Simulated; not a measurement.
The gradient vanishes at this geometry of Cl3In (charge +1), reached from a start meant as [InCl3]+, here in pieces Cl3 + In.

```xyz
4

In    -0.9960    -1.1213     2.1022
Cl     2.2821    -0.3238    -0.3500
Cl     0.2052     0.2311    -0.4334
Cl    -1.4912     1.2140    -1.3188
```
Charge +1, spin multiplicity 2.

### Question
Minimum or saddle, according to PBE0/def2-TZVP with def2 ECPs, unrestricted?

### Answer
Saddle of order 2, 98i, 52i cm⁻¹. Harmonic wavenumbers (cm⁻¹): 98i, 52i, 55, 94, 174, 328. The lowest imaginary mode moves mainly Cl3. Stepping along it and relaxing lowers the energy by 18.7 kcal/mol: it ends as a complex of ClIn + Cl2 (closest contact Cl2···Cl3 2.8 Å, total charge +1), and the point group is then Cs (minimum). Another start of this set ends 26.4 kcal/mol lower than the final point (the intended structure, bonds In1–Cl2, In1–Cl3, In1–Cl4; C2v). At the final point <S²> = 0.76. Spin–orbit coupling is left out, which matters for heavy atoms. Which piece holds the charge and spin is not read from the run.
